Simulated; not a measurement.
`BN(C)C=C` + `C/N=C\[SiH3]` → `B/C=N/C` + `C=CN(C)[SiH3]`  (redistribution)

Gas-phase electronic energies from the program, PBE0-D4/def2-TZVP geometries. CBS: MP2 limit from def2 TZ/QZ plus the TZ coupled-cluster correction, frozen cores. Double bonds are as drawn, so ΔE can hold a change between cis and trans. DFT in def2-TZVPP. HSE06 is defined as in plane-wave codes. Each species was taken in one conformer, which may not be the lowest.

```tsv
level	ΔE (kJ/mol)	difference from CCSD(T)/CBS
LDA (SPW92)	99.1	17.5
PBE-D4	89.6	8.0
BLYP-D4	82.9	1.3
r2SCAN-D4	83.8	2.2
PBE0-D4	84.7	3.1
HSE06-D4	84.9	3.3
CAM-B3LYP-D4	79.6	-2.0
ωB97M-V	81.3	-0.3
r2SCAN	83.9	2.3
PBE0	84.7	3.1
HSE06	84.9	3.3
RPA@PBE/def2-TZVPP	79.2	-2.4
HF/def2-TZVPP	62.6	-19.0
SCS-MP2/def2-QZVPP	76.0	-5.6
HF/CBS(def2)	62.0	-19.6
MP2/CBS(def2)	78.5	-3.1
CCSD(T)/CBS	81.6	0
```

Largest T1 diagnostic among the species: 0.013.

Leaving LDA and LC-ωPBE aside and taking each functional with its dispersion term where it has one, the values, not all of them listed here, spread over 15.2 kJ/mol, from BHLYP-D4 to PBE-D4. LDA lies +9.6 kJ/mol from PBE without D4. From PBE to PBE0 (25 % exact exchange), in def2-TZVPP and without D4, ΔE moves by −4.8 kJ/mol.

CCSD(T)/CBS has its own doubt, a few kJ/mol and more with outer-core shells, so smaller differences from it don't rank the levels.

Wall-clock times of runs on species here (10 to 14 atoms): BLYP-D4/def2-TZVPP single point (4 runs), 1.8 to 3 s each; PBE0-D4/def2-TZVP vibrational analysis (4 runs), 92 s to 3.8 min each. They ran on 2 to 4 threads of various Arm Neoverse and Intel Xeon processors. The hosts were shared, so the times are rough. The program was a development build.
